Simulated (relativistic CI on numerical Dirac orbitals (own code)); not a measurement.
## Electric-dipole lines of Th11+

These numbers are calculated, not measured: Dirac-Coulomb-Breit CI, KLI orbitals optimised for each configuration, model QED, unscaled Slater integrals (own radial code, finite nucleus).

Configuration list (outside the closed core [Xe] 4f14): 5d¹⁰6s, 5d¹⁰6p, 5d¹⁰6d, 5d¹⁰5f, 5d⁹6s², 5d⁹6s5f, 5d¹⁰6f, 5d¹⁰6g, 5d¹⁰7s, 5d⁹6s6p, 5d¹⁰7p, 5d⁹6s5g. Double excitations out of closed p, d and f shells are left out; levels of such configurations are missing from the list, as are those of other unlisted configurations, and high levels can miss mixing partners.

```tsv
λ vac (nm)	Lower	Upper	A (s⁻¹)	gf	Branching (%)
10.064	5d¹⁰6s ²S1/2 [1]	5d⁹6s5f ²P°3/2 [76]	3.95e+12	2.40e+01	100.0
10.071	5d¹⁰6s ²S1/2 [1]	5d⁹6s5f ²P°1/2 [75]	3.93e+12	1.19e+01	100.0
14.260	5d¹⁰5f ²F°7/2 [5]	5d¹⁰6g ²G9/2 [77]	6.81e+10	2.08e+00	72.1
18.661	5d⁹6s5f ⁴H°11/2 [31]	5d⁹6s5g ⁴I13/2 [83]	1.69e+11	1.24e+01	94.4
18.663	5d⁹6s5f ⁴H°9/2 [32]	5d⁹6s5g ⁴I11/2 [85]	1.53e+11	9.61e+00	86.4
18.724	5d⁹6s5f ⁴H°13/2 [30]	5d⁹6s5g ⁴I15/2 [82]	1.81e+11	1.53e+01	100.0
18.894	5d⁹6s5f ²H°11/2 [42]	5d⁹6s5g ²I13/2 [94]	1.17e+11	8.77e+00	67.1
18.923	5d⁹6s5f ²H°11/2 [66]	5d⁹6s5g ²I13/2 [107]	1.74e+11	1.31e+01	98.8
18.931	5d⁹6s5f ⁴F°9/2 [39]	5d⁹6s5g ⁴G11/2 [88]	1.17e+11	7.53e+00	67.5
19.013	5d⁹6s5f ²G°9/2 [45]	5d⁹6s5g ²H11/2 [95]	1.46e+11	9.52e+00	85.2
29.877	5d¹⁰6p ²P°1/2 [2]	5d¹⁰6d ²D3/2 [7]	5.42e+10	2.90e+00	81.8
34.915	5d⁹6s² ²D3/2 [9]	5d⁹6s6p ²D°3/2 [67]	4.03e+10	2.95e+00	97.4
35.064	5d⁹6s² ²D5/2 [6]	5d⁹6s6p ²D°5/2 [41]	4.51e+10	4.99e+00	97.0
36.138	5d¹⁰6d ²D3/2 [7]	5d¹⁰6f ²F°5/2 [44]	4.59e+10	5.40e+00	n/a
36.183	5d⁹6s² ²D3/2 [9]	5d⁹6s6p ²F°5/2 [63]	4.28e+10	5.03e+00	97.8
36.348	5d⁹6s² ²D5/2 [6]	5d⁹6s6p ²F°7/2 [34]	3.89e+10	6.17e+00	99.3
36.430	5d⁹6s² ²D5/2 [6]	5d⁹6s6p ²P°3/2 [33]	3.21e+10	2.55e+00	56.3
38.126	5d¹⁰6d ²D5/2 [8]	5d¹⁰6f ²F°7/2 [47]	3.14e+10	5.48e+00	n/a
39.099	5d¹⁰6p ²P°3/2 [3]	5d¹⁰6d ²D5/2 [8]	3.48e+10	4.78e+00	81.7
39.365	5d¹⁰6s ²S1/2 [1]	5d¹⁰6p ²P°3/2 [3]	1.64e+10	1.52e+00	100.0
```

Terms are leading LS components. Brackets give the number of a level in order of energy, since labels repeat. The list gives strong lines, with weight on those to low levels, without lines whose two gauges differ by over a factor of 2.5. Levels whose partners in the same complex of configurations lie outside the list can be far off, and so can their lines. Rates are taken at the computed energies, electric ones in the length gauge.

At this charge transitions that keep the count of f electrons are usually good to a few per cent. Levels and lines within the n = 5 or 6 shells can be off by up to 10 % or somewhat more, and those that change n by about 2 %, since core polarisation is missing. Levels that differ in their count of f electrons can be misplaced by several ten thousand cm⁻¹, since the correlation energy of f electrons is missing or only estimated; rates across such gaps can be off by orders of magnitude.

Question: From the table, what is the radiative lifetime of 5d⁹6s5f ²P°3/2?

Answer: The listed rates from this level add up to about 3.95e+12 s⁻¹, 100 % of its decay; with all channels τ = 2.53e-13 s.

LS names give the leading component of a level, which can be under half, so a name can repeat, a term be missing and a line seem to break the LS rules.

The calculation behind this took 1.2 s (wall time) on one thread of Arm Neoverse V1. The host was shared with other jobs.
